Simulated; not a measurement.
Am+, 94 electrons, occupied as [Rn] 5f7.5 7s0.5 (fractional occupations, a model configuration). Calculated with a radial shooting solver on a logarithmic mesh with Libxc functionals: Dirac Kohn-Sham, LDA (Slater exchange, Perdew-Wang correlation), spin-unpolarised, spherical densities, point nucleus; open shells fill j = l - 1/2 first.

Spin-orbit splittings of the eigenvalues, e(l+1/2) - e(l-1/2), with zeta = 2 splitting/(2l+1) and mean radii in bohr:

shell  occ.  splitting (eV)  zeta (eV)  <r> j=l-1/2  <r> j=l+1/2
2p        6            4494       2996      0.04333      0.05399
3p        6            1044      696.2       0.1314       0.1506
3d       10           207.9      83.17       0.1296       0.1351
4p        6           276.9      184.6       0.3016       0.3391
4d       10           50.34      20.14       0.3343       0.3454
4f       14           13.48      3.852       0.3314       0.3368
5p        6           68.49      45.66       0.6490       0.7296
5d       10           10.15      4.060       0.8102       0.8387
5f      7.5           1.099     0.3139        1.383        1.456
6p        6           10.39      6.927        1.570        1.845
6d        0          0.4869     0.1947        3.104        3.294
6f        0        0.004849   0.001385        12.91        13.02
7p        0          0.9300     0.6200        4.690        5.369

The run behind this needed 0.34 s on one thread (processor not recorded).
